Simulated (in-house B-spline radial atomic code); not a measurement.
Successive ionisation energies of meitnerium; each step leads to the configuration of the next row (after the last: bare). Dirac energy differences include first-order Breit, QED and recoil terms. NIST's values go from ground level to ground level; the uncertainty of those that are theory runs from under 0.1 % in few-electron ions to several per cent in heavy many-electron ones. Computed with an all-electron radial atomic-structure program (B-spline basis): Dirac-Hartree-Fock, jj configuration that fills j = l - 1/2 first, finite nuclei.

For ions that NIST doesn't list, the configuration is carried over from the isoelectronic series.

A number in brackets counts the electrons of a j subshell.

```json
{"ion": "Mt104+", "configuration": "[He] 2s2 2p1/2(1)", "ionisation energy (eV)": "49361.9", "tabulated value (eV)": "49400", "tabulated kind": "tabulated theory", "computed minus tabulated (eV)": "-38", "highest orbital": "2p1/2", "largest mean radius (bohr)": "0.0413"}
{"ion": "Mt105+", "configuration": "[He] 2s2", "ionisation energy (eV)": "?", "tabulated value (eV)": "?", "tabulated kind": "tabulated theory", "computed minus tabulated (eV)": "?", "highest orbital": "?", "largest mean radius (bohr)": "?"}
{"ion": "Mt106+", "configuration": "[He] 2s1", "ionisation energy (eV)": "50924.0", "tabulated value (eV)": "-", "tabulated kind": "-", "computed minus tabulated (eV)": "-", "highest orbital": "2s1/2", "largest mean radius (bohr)": "0.040982"}
{"ion": "Mt107+", "configuration": "1s2", "ionisation energy (eV)": "?", "tabulated value (eV)": "?", "tabulated kind": "tabulated theory", "computed minus tabulated (eV)": "?", "highest orbital": "?", "largest mean radius (bohr)": "?"}
{"ion": "Mt108+", "configuration": "1s1", "ionisation energy (eV)": "199587.4", "tabulated value (eV)": "199605", "tabulated kind": "tabulated theory", "computed minus tabulated (eV)": "-18", "highest orbital": "1s1/2", "largest mean radius (bohr)": "0.010232"}
```

Q: Fill in the row of Mt105+.

A: ionisation energy (eV): 50299.8; tabulated value (eV): 50300; computed minus tabulated (eV): 0; highest orbital: 2s1/2; largest mean radius (bohr): 0.04113.

Q: Fill in the row of Mt107+.

A: ionisation energy (eV): 196398.6; tabulated value (eV): 196392; computed minus tabulated (eV): 7; highest orbital: 1s1/2; largest mean radius (bohr): 0.010287.

Q: Where is the largest jump?

A: From Mt106+ to Mt107+, by a factor of 3.86 (50924 to 196400 eV); the highest orbital goes from 2s1/2 to 1s1/2.

Time and hardware: 5 timed runs behind this needed 0.07 to 0.18 s of wall time each (median 0.12 s), on one thread (processor not recorded).
